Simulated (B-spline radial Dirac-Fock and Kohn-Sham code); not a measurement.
# Core and valence levels of U⁸⁺

System: uranium as U⁸⁺, configuration [Xe] 4f14 5d10 6s2 6p4; nuclear rms radius 5.8571 fm (A = 238).

Input file task.json (cfg lists n, l and occupation; rrms is the nuclear radius in fm):

```json
{"items": [{
  "Z": 92,
  "q": 8,
  "cfg": [[1, 0, 2], [2, 0, 2], [2, 1, 6], [3, 0, 2], [3, 1, 6], [3, 2, 10], [4, 0, 2], [4, 1, 6], [4, 2, 10], [4, 3, 14], [5, 0, 2], [5, 1, 6], [5, 2, 10], [6, 0, 2], [6, 1, 4]],
  "A": 238,
  "rrms": 5.8571,
  "do": ["binding"]
}]}
```

Launch: `python xray_run.py task.json out`

Calculated with a radial atomic solver, using relaxed Dirac-Fock hole states (ΔSCF) with Breit and QED corrections and a finite nucleus. No correlation. Energies are counted from the vacuum level. Not every subshell is listed.

All terms are in eV, carry their sign (relaxation lowers the binding energy) and add up to the binding energy; ⟨r⟩ is the mean radius of the orbital in the initial state.

| subshell | −ε (Koopmans) | relaxation | Gaunt | retardation | self-energy | vacuum polarisation | binding energy | ⟨r⟩ (bohr) |
| --- | --- | --- | --- | --- | --- | --- | --- | --- |
| K | 116549.4 | -100.48 | -531.14 | 51.32 | -341.22 | 85.14 | 115713.0 | 0.014 |
| L1 | 22046.1 | -58.45 | -64.44 | 4.99 | -55.72 | 13.39 | 21885.9 | 0.057 |
| L2 | 21236.1 | -64.30 | -108.83 | 10.42 | -4.82 | 1.55 | 21070.1 | 0.046 |
| L3 | 17404.8 | -58.21 | -69.00 | 16.42 | -5.07 | -0.41 | 17288.5 | 0.056 |
| M1 | 5732.8 | -31.24 | -12.65 | 0.97 | -13.07 | 3.13 | 5679.9 | 0.147 |
| M2 | 5365.2 | -32.84 | -21.47 | 1.68 | -1.45 | 0.40 | 5311.5 | 0.138 |
| M3 | 4473.3 | -29.52 | -13.12 | 3.30 | -1.32 | -0.13 | 4432.5 | 0.157 |
| M4 | 3893.5 | -33.22 | -9.53 | 0.92 | 0.86 | -0.14 | 3852.4 | 0.135 |
| M5 | 3714.0 | -32.12 | -6.65 | 1.01 | 0.40 | -0.13 | 3676.5 | 0.141 |
| N1 | 1588.3 | -12.50 | -2.84 | 0.21 | -3.46 | 0.83 | 1570.6 | 0.320 |
| N2 | 1421.5 | -12.65 | -4.95 | 0.37 | -0.30 | 0.10 | 1404.0 | 0.318 |
| N3 | 1185.9 | -10.98 | -2.70 | 0.78 | -0.27 | -0.05 | 1172.6 | 0.353 |
| N4 | 919.0 | -11.23 | -1.49 | 0.12 | 0.27 | -0.05 | 906.6 | 0.350 |
| N5 | 875.3 | -10.73 | -0.81 | 0.14 | 0.16 | -0.05 | 864.0 | 0.361 |
| N6 | 523.5 | -11.53 | 0.16 | -0.10 | 0.24 | -0.04 | 512.2 | 0.351 |
| N7 | 512.3 | -11.26 | 0.47 | -0.10 | 0.20 | -0.04 | 501.5 | 0.356 |
| O1 | 450.9 | -3.47 | -0.58 | 0.03 | -0.83 | 0.20 | 446.2 | 0.669 |
| O2 | 383.2 | -3.27 | -1.02 | 0.06 | -0.03 | 0.02 | 378.9 | 0.696 |
| O4 | 223.2 | -2.32 | -0.14 | 0.00 | 0.09 | -0.02 | 220.9 | 0.851 |
| O5 | 214.6 | -2.16 | -0.02 | 0.01 | 0.06 | -0.01 | 212.4 | 0.876 |
| P1 | 152.1 | -0.50 | -0.13 | 0.01 | -0.21 | 0.05 | 151.4 | 1.380 |
| P2,3 | 120.5 | -0.37 | -0.15 | 0.03 | 0.00 | 0.00 | 120.0 | 1.618 |

For the deepest level, K (1s), the Breit terms make up -0.415 % of the binding energy, QED -0.221 % and orbital relaxation -0.087 %.

Spin-orbit splittings: 2p 3781.6 eV, 3p 879.0 eV, 3d 175.9 eV, 4p 231.4 eV, 4d 42.54 eV, 4f 10.68 eV, 5d 8.42 eV.

Going to the tabulated ground configuration of the next ion removes an electron from P2,3 (6p), computed at 120.0 eV. NIST lists 116 ± 2.2 eV as the ionisation energy of this species (theoretical), -4.05 eV from the computed value. Where a p, d or f shell is open in either ion the computed value averages over both j values and all terms, while the table refers to the lowest levels; that difference holds spin-orbit splitting (largest in heavy or highly charged ions), term energies where several electrons share open shells, and correlation, and it can reach 10 % or more.
